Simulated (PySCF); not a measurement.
BiF₂ (SMILES [F][Bi][F]), doublet, at a GFN2-xTB geometry (such geometries of metal compounds can be far from the true shape) (the spin is typed, not shown lowest) (core potentials on Bi).

Input for PySCF:
```python
from pyscf import gto, scf, dft

mol = gto.M(
    atom='''
Bi    0.216769    0.097440    0.087845
F    -1.134295    0.716721   -1.365955
F    -0.864801   -1.615338    0.555832
''',
    basis='def2-svp',
    ecp={'Bi': 'def2-svp'},
    charge=0,
    spin=1,
    verbose=4,
)

mf = dft.ROKS(mol)
mf.xc = 'r2scan'
mf.kernel()
```

**Question.** What does this run give for the nuclear repulsion energy, dipole moment?

**Answer.** 
```
Item                           Result
------------------------  -----------
nuclear repulsion energy  119.5034 Eh
dipole moment                  4.61 D
```

These values belong to the state on which the SCF converged, which isn't shown to be the lowest.
